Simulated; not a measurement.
Tetracyanoporphyrin complexes: PBE0-D4/def2-SVP single points on relaxed structures, gas phase. HOMO and LUMO are taken over both spins. Binding counts from free atoms in the multiplicity of their measured ground term, without zero-point energy. Singlets are spin-restricted. The spins of the ions were chosen, not always searched. Names give formal oxidation states. A dash marks a value that wasn't run or was left out as unsound. The structures are stationary points that may keep the symmetry of their start. Remarks come from the PBE and PBE0 runs and from stability tests at other levels; not every state was tested. HOMO above LUMO (over both spins in singlets and doublets, within one spin in higher multiplets; at PBE or PBE0), or a gap under 0.15 eV within one spin, warns that the state may not be the lowest or that an electron is smeared out.

| species | atoms | state | geometry | HOMO (eV) | LUMO (eV) | gap (eV) | vertical IE (eV) | binding per atom (eV) | point group (within 0.1 Å) | remarks |
| --- | --- | --- | --- | --- | --- | --- | --- | --- | --- | --- |
| MnN tetracyanoporphyrin (C24H8MnN9) | 42 | singlet | r2SCAN-D4/def2-SVP | -7.06 | -4.06 | 3.00 | 8.19 | 5.84 | C4v | restricted SCF unstable in HF, gap within one spin near zero at PBE or PBE0 (+1 doublet) |
| CrCl tetracyanoporphyrin (C24H8ClCrN8) | 42 | quartet; oxidised ion quintet | PBE-D4/def2-SVP | -7.12 | -4.25 | 2.87 | 8.24 | 5.86 | C4v | gap within one spin near zero at PBE or PBE0 (+1 quintet), lower spin may lie lower (+1 quintet), spin-contaminated (⟨S²⟩ up to 6.15) (+1 quintet) |

Task: Estimate the rows for MnCl tetracyanoporphyrin (C24H8ClMnN8) (quintet, r2SCAN-D4/def2-SVP geometry).

Result: 
```csv
species,atoms,state,geometry,HOMO (eV),LUMO (eV),gap (eV),vertical IE (eV),binding per atom (eV),point group (within 0.1 Å)
MnCl tetracyanoporphyrin (C24H8ClMnN8),42,quintet,r2SCAN-D4/def2-SVP,-6.95,-4.32,2.63,–,5.85,C4v
```

The gap (eV) runs from 2.63 (MnCl tetracyanoporphyrin) to 3.00 (MnN tetracyanoporphyrin).

Wall time of the runs with 42 atoms in the input, where recorded: PBE0-D4/def2-SVP single point (6 runs), 3.9 to 13 s each; PBE-D4/def2-SVP relaxation, 41 s; r2SCAN-D4/def2-SVP relaxation (2 runs), 39 to 81 s each. They ran on one NVIDIA H100 GPU, with 2 threads of AMD EPYC 7R13. Launch command of the longest: `dft run in.yaml --threads 2 --pin off --events-out ev --progress --plain --max-ram 22528MiB --backend cuda --devices 0, --max-vram 18GiB`. The times give a sense of scale, and aren't a controlled comparison. The hosts and some GPUs were shared, and the program was a development build.
